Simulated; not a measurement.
The numbers below are computed, except where a source is named.
Cu18+, 11 electrons, occupied as [Ne] 3s1. Level of theory: scalar-relativistic Kohn-Sham, PBE, spin-polarised, spherical densities, finite nucleus; open shells are filled with parallel spins first; Fermi nuclear charge, rms radius 3.8823 fm (a radial shooting solver on a logarithmic mesh with Libxc functionals).

Unscreened Slater integrals over Kohn-Sham orbitals (eV). They are taken over the spin-up orbitals. Empty in this configuration: 3p.

F0(3s,3s): 41.977
F0(3s,2p): 55.018
G1(3s,2p): 5.6095
F0(3s,2s): 53.892
G0(3s,2s): 4.4442
F0(3s,1s): 62.507
G0(3s,1s): 2.9315
F0(3s,3p): 42.392
G1(3s,3p): 27.717
F0(2p,2p): 122.50
F2(2p,2p): 58.019
F0(2p,2s): 112.57
G1(2p,2s): 64.617
F0(2p,1s): 167.42
G1(2p,1s): 29.236
F0(2p,3p): 56.899
F2(2p,3p): 14.065
G0(2p,3p): 5.6881
G2(2p,3p): 6.1731
F0(2s,2s): 106.22
F0(2s,1s): 149.20
G0(2s,1s): 13.958
F0(2s,3p): 55.293
G1(2s,3p): 4.4674
F0(1s,1s): 491.40
F0(1s,3p): 65.326
G1(1s,3p): 6.1814
F0(3p,3p): 42.919
F2(3p,3p): 21.715

Cost: the calculation behind this took 1.6 s of wall time on one thread (processor not recorded).
